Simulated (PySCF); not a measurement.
**Removing the step error of a finite difference**

System: H₃ClSiTe (SMILES [SiH3][Te]Cl), singlet, geometry from GFN2-xTB (core potentials on Te). Level: HF/def2-SVP, polarisability (PySCF). Sums are taken with unrounded values, so a last digit can differ.

Second differences of the energy in a field along z gave a polarisability along z of 66.893 bohr³ at step 0.005 and 66.941 bohr³ at step 0.02 (atomic units).

Q: Extrapolate to zero step.

A: The leading error of a symmetric difference goes as h², so A(h) = A0 + c h². Then c = (66.941 - (66.893))/(0.02² - 0.005²) = 128 (atomic units) and A0 = 66.893 - c × 0.005² = 66.889 bohr³. The analytic value from the same program and level is 66.889 bohr³: the smaller step missed it by 0.003, the extrapolation by 0.000.
